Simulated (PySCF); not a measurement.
## Two-photon absorption: `CC(=O)B1NBN(O)BN1`, C₂H₈B₃N₃O₂

Cartesian coordinates in Å; atom numbers follow the order of the lines, from 1:
```xyz
18

C     3.0577    0.1597    0.6760
C     2.0573    0.2705   -0.4468
O     2.4160    0.5081   -1.5860
B     0.4806    0.0804   -0.1752
N    -0.3816    0.2119   -1.2941
B    -1.7898    0.0698   -1.1920
N    -2.3233   -0.2150    0.0990
O    -3.6912   -0.3703    0.2736
B    -1.5165   -0.3618    1.2665
N    -0.1053   -0.2060    1.0891
H     4.0775    0.3118    0.2981
H     2.9841   -0.8310    1.1553
H     2.8365    0.9083    1.4553
H     0.0708    0.4162   -2.1801
H    -2.5418    0.1806   -2.1348
H    -4.0709   -0.2087   -0.5996
H    -2.0136   -0.6033    2.3352
H     0.4828   -0.3058    1.9065
```

Method: PySCF 2.14.0, TDDFT CAM-B3LYP/aug-cc-pVDZ excited states, vertical, gas phase. Geometry: PBE0-D3(BJ)/def2-SVP.

Question: Give the one- and two-photon strengths of the lowest singlets.

Answer: δ for parallel linear polarisation; σ at the peak of a Lorentzian of half width 0.1 eV, single beam; Ω is circular over linear.
| state | E (eV) | f | photon λ (nm) | δ (au) | σ (GM) | Ω | main |
| --- | --- | --- | --- | --- | --- | --- | --- |
| S1 | 3.45 | 0.000 | 719 | 0.44 | 0.00 | 1.50 | HOMO−1→LUMO 0.93 |
| S2 | 5.56 | 0.165 | 446 | 1010 | 11.48 | 0.55 | HOMO→LUMO 0.91 |
| S3 | 5.75 | 0.016 | 431 | 66.5 | 0.81 | 0.55 | HOMO→LUMO+5 0.35, HOMO→LUMO+4 0.25 |
| S4 | 5.96 | 0.002 | 416 | 22.1 | 0.29 | 1.50 | HOMO→LUMO+2 0.64, HOMO→LUMO+6 0.09 |
| S5 | 6.21 | 0.013 | 399 | 73.9 | 1.04 | 0.08 | HOMO−1→LUMO+1 0.74, HOMO−1→LUMO+3 0.12 |
| S6 | 6.44 | 0.000 | 385 | 0.34 | 0.01 | 1.50 | HOMO→LUMO+1 0.69, HOMO→LUMO+6 0.15 |

Among these, the strongest one-photon state is S2, the strongest two-photon state S2, with a dipole change of 9.6 D (relaxed, norm of the difference vector).

The PySCF run behind this (18 atoms in its input) took 2.1 min (wall time) on one thread of Intel Xeon Platinum 8488C. The host was shared with other jobs.
